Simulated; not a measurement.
Task: Species: Ra5+. Configuration: [Hg] 6p3. Method: Dirac Kohn-Sham, PBE, spin-unpolarised, spherical densities, point nucleus; open shells fill j = l - 1/2 first; computed with a radial shooting solver on a logarithmic mesh with Libxc functionals. Some entries of the table are withheld. Estimate them.

| orbital | occ. | eigenvalue (eV) | <1/r> (bohr^-1) | <r> (bohr) |
|---|---|---|---|---|
| 1s1/2 | 2 | -104074.5 | 113.8 | 0.01455 |
| 2s1/2 | 2 | -19147.34 | 28.49 | 0.06041 |
| 2p1/2 | 2 | -18433.62 | (1) | 0.04920 |
| 2p3/2 | 4 | -15356.89 | (2) | 0.05890 |
| 3s1/2 | 2 | -4786.530 | 10.40 | 0.1571 |
| 3p1/2 | 2 | -4463.598 | 10.30 | 0.1480 |
| 3p3/2 | 4 | -3763.190 | 8.523 | 0.1655 |
| 3d3/2 | 4 | (3) | 8.426 | 0.1431 |
| 3d5/2 | 6 | (4) | 8.052 | 0.1484 |
| 4s1/2 | 2 | -1212.211 | 4.445 | 0.3436 |
| 4p1/2 | 2 | -1068.958 | 4.332 | (5) |
| 4p3/2 | 4 | -890.6308 | 3.720 | (6) |
| 4d3/2 | 4 | -660.5892 | 3.534 | 0.3778 |
| 4d5/2 | 6 | -627.4788 | 3.403 | 0.3888 |
| 4f5/2 | 6 | -326.3932 | 3.113 | 0.3849 |
| 4f7/2 | 8 | -318.1583 | 3.063 | 0.3905 |
| 5s1/2 | 2 | (7) | 1.930 | 0.7317 |
| 5p1/2 | 2 | -238.2370 | 1.815 | 0.7673 |
| 5p3/2 | 4 | -199.0193 | 1.592 | 0.8478 |
| 5d3/2 | 4 | -121.7696 | 1.360 | 0.9721 |
| 5d5/2 | 6 | -116.1445 | 1.313 | 1.002 |
| 6s1/2 | 2 | (8) | 0.8241 | 1.603 |
| 6p1/2 | 2 | -65.9952 | 0.7396 | 1.768 |
| 6p3/2 | 1 | -58.8160 | 0.6633 | 1.942 |

Result: 
(1) 2p1/2 <1/r> (bohr^-1): 28.40
(2) 2p3/2 <1/r> (bohr^-1): 21.65
(3) 3d3/2 eigenvalue (eV): -3245.335
(4) 3d5/2 eigenvalue (eV): -3100.175
(5) 4p1/2 <r> (bohr): 0.3429
(6) 4p3/2 <r> (bohr): 0.3785
(7) 5s1/2 eigenvalue (eV): -291.4750
(8) 6s1/2 eigenvalue (eV): -81.4140

Time and hardware: the run behind this took 0.31 s (wall time) on one thread (processor not recorded).
